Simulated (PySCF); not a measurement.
**Correlation energy of Po⁺ (polonium, charge +1)**

[Xe] 4f14 5d10 6s2 6p3, high-spin 4S determinant. Calculation: PySCF 2.14, in def2-TZVP with the def2 core potential (60 electrons); scalar relativity through the core potential. Frozen: 5s2 5p6 5d10; 5 electrons correlated.

MP2 pair energies summed by pair of shells (mhartree):

```
 pair  energy  share (%)
6s-6p  -33.72       65.0
6p-6p  -11.52       22.2
6s-6s   -6.64       12.8
```

Total MP2 correlation energy: -51.89 mhartree.

Same-spin part -14.56 and opposite-spin part -37.32 mhartree; SCS-MP2 scales them by 1/3 and 6/5 to -49.64 mhartree.

| level | correlation energy (mhartree) |
| --- | --- |
| CCSD | -62.10 |
| (T) | -1.49 |
| CCSD(T) | -63.59 |

Diagnostics: T1 = 0.0032, D1 = 0.0073, largest double amplitude 0.042.

Task: Is a single reference adequate?

Result: Yes, within this model without spin-orbit coupling: T1 lies below 0.03 and no double amplitude reaches 0.07.

Spin-orbit coupling is strong in this species, so the high-spin LS determinant is a model state.

Cost: of two timed runs behind this, the shorter needed 0.02 s of wall time and the longer 0.5 s, on one thread of Intel Xeon 6975P-C. The hosts were shared with other jobs. Work shared with other runs, such as the integrals, isn't counted.
